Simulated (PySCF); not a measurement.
Al(F)2(OH)(HOMe) (CH₅AlF₂O₂), SMILES OC.[OH][Al]([F])[F] (of its parts, which are bonded in the computed structure), neutral, multiplicity 1.

Geometry: TPSSh-D3(BJ)/def2-SVP. The structure was generated by enumeration; whether it is a known compound was not checked. The values are those of a single conformer.

Level of theory: PBE/def2-TZVP (PySCF).

Gas-phase values at a fixed geometry.

```
Item                                                                                                             Result
---------------------------------------------------------------------------------------------  ------------------------
total energy                                                                                         -633.55663 hartree
highest occupied level                                                                                         -7.13 eV
lowest empty level                                                                                             -1.01 eV
orbital gap                                                                                                     6.12 eV
dipole moment                                                                                                    4.38 D
quadrupole, principal values (traceless, Buckingham form, about the centre of nuclear charge)  -11.70, -3.23, 14.94 D·Å
mean static polarisability                                                                         43.9 bohr³ (6.50 Å³)
polarisability, principal values                                                                 39.3, 42.9, 49.4 bohr³
```
